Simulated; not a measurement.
Values are calculated unless marked as measured or tabulated.
All-electron atom: No+ in [Rn] 5f14 7s1 (the NIST ground configuration).

Code: a radial shooting solver on a logarithmic mesh with Libxc functionals. Model: Dirac Kohn-Sham, OLYP, spin-unpolarised, spherical densities, point nucleus.

Energy parts (hartree):
| part | energy |
|---|---|
| total | -36823.0727 |
| kinetic | 48547.0072 |
| electron-nucleus | -98282.1162 |
| Hartree | 13507.6809 |
| exchange-correlation | -595.6446 |

Orbitals (lengths in bohr, moments of r in powers of bohr; <r^-3> diverges for s and p1/2; r(90%) holds 90 % of the orbital's charge):
orbital  occ.  eigenvalue (hartree)  r(90%)      <r^2>  <r^-3>  small-component weight
1s1/2       2             -5512.109  0.0217  0.0001916       -                1.64e-01
2s1/2       2             -1072.780  0.0763   0.002774       -                3.95e-02
2p1/2       2             -1036.918  0.0654   0.001864       -                3.96e-02
2p3/2       4             -798.1238  0.0810   0.003019   51750                3.18e-02
3s1/2       2             -279.4470   0.185    0.01808       -                1.37e-02
3p1/2       2             -263.3309   0.178    0.01608       -                1.37e-02
3p3/2       4             -206.8076   0.207    0.02209   13450                1.14e-02
3d3/2       4             -182.7441   0.184    0.01635    2420                1.13e-02
3d5/2       6             -172.0764   0.191    0.01791    1740                1.07e-02
4s1/2       2             -75.35454   0.386    0.08219       -                5.19e-03
4p1/2       2             -67.91690   0.386    0.08100       -                5.07e-03
4p3/2       4             -52.42189   0.441     0.1064    3758                4.18e-03
4d3/2       4             -41.06403   0.442     0.1030   649.5                3.97e-03
4d5/2       6             -38.35106   0.457     0.1106   452.3                3.77e-03
4f5/2       6             -23.36824   0.447    0.09882   118.6                3.42e-03
4f7/2       8             -22.60476   0.455     0.1023   109.3                3.34e-03
5s1/2       2             -17.58935   0.768     0.3324       -                1.83e-03
5p1/2       2             -14.49642   0.797     0.3533       -                1.72e-03
5p3/2       4             -10.40820   0.914     0.4653   983.3                1.37e-03
5d3/2       4              -5.98228    1.02     0.5573   146.6                1.15e-03
5d5/2       6              -5.38406    1.06     0.6031   99.79                1.07e-03
5f5/2       6              -0.51730    1.65      1.311   14.24                5.87e-04
5f7/2       8              -0.43075    1.74      1.440   12.55                5.51e-04
6s1/2       2              -2.60235    1.72      1.626       -                4.39e-04
6p1/2       2              -1.68251    1.94      2.036       -                3.49e-04
6p3/2       4              -1.06837    2.39      3.038   133.5                2.30e-04
6d3/2       0              -0.22394    4.88      10.87   6.071                6.76e-05
6d5/2       0              -0.20134    5.40      13.20   3.507                5.44e-05
7s1/2       1              -0.34590    5.13      13.70       -                4.71e-05
7p1/2       0              -0.21672    6.74      23.31       -                2.54e-05
7p3/2       0              -0.17988    7.81      32.36   8.507                1.81e-05

The highest occupied level is 7s1/2 at -9.412 eV. For comparison, the ionisation energy in NIST's Atomic Spectra Database is 12.93 eV (theoretical). In exact Kohn-Sham theory the highest level is minus the ionisation energy, but local and semilocal functionals leave it too shallow, through self-interaction and a potential that decays too fast; potentials with the right tail come closer. Summed over all electrons, <r^2> = 65.23 bohr^2, which gives a Langevin (diamagnetic) susceptibility term of -51.7 x 10^-6 cm^3/mol.

Run on one thread of a shared host, so times are rough (Intel(R) Xeon(R) Platinum 8375C CPU @ 2.90GHz): 0.26 s of CPU time, 0.26 s wall, 16 iterations on 2686 mesh points.

Beside tabulated values, note that spin-unpolarised runs miss the spin-polarisation part of the exchange energy of open shells.
